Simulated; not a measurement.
Correlation energies from several functionals, in hartree. Species: Mn+ [Ar] 3d5 4s1; No2+ [Rn] 5f14. All-electron calculation, non-relativistic Kohn-Sham, r2SCAN, spin-polarised, spherical densities, point nucleus; meta-GGA in the generalised Kohn-Sham scheme. Program: a radial shooting solver on a logarithmic mesh with Libxc functionals. Every spin shell is full or empty, so the densities are truly spherical. Functionals are evaluated on that one density, not self-consistently.

functional       Mn+     No2+
PW92         -1.9983  -10.914
VWN5         -2.0084  -10.956
Wigner       -1.1270  -5.4576
Chachiyo     -1.9596  -10.804
PBEsol       -1.1708  -7.3246
OP (B88)     -1.0000  -5.5391
TPSS         -1.0168  -6.5829
SCAN         -1.0187  -6.6421
B95          -1.1985  -8.2396
Tao-Mo      -0.95661  -6.4698

Timing: of two timed runs behind this, the shorter needed 0.26 s of wall time and the longer 0.47 s, on one thread (processor not recorded).
